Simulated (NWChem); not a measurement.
|  | SMILES | formula | geometry optimised at |
|---|---|---|---|
| A | [OH2]->[Ag][Cl] | AgH2OCl | PBE0/def2-SVP |
| B | [CH3][Sn]([F])([OH])[F] | CH4F2OSn | PBE0/def2-SVP |
| C | [CH3][In]([CH3])[F] | C2H6FIn | PBE-D3(BJ)/def2-SVP |
| D | F[Se]Br | SeBrF | PBE0/def2-SVP |

Q: Rank by dipole moment, lowest first, as NWChem gives it at LDA (Slater exchange, PW92)/def2-SVP; def2 core potentials past Kr. Flexible species stand in one conformer each, which need not be the lowest.

A: D (1.41 D), B (2.72 D), C (3.44 D), A (8.07 D)
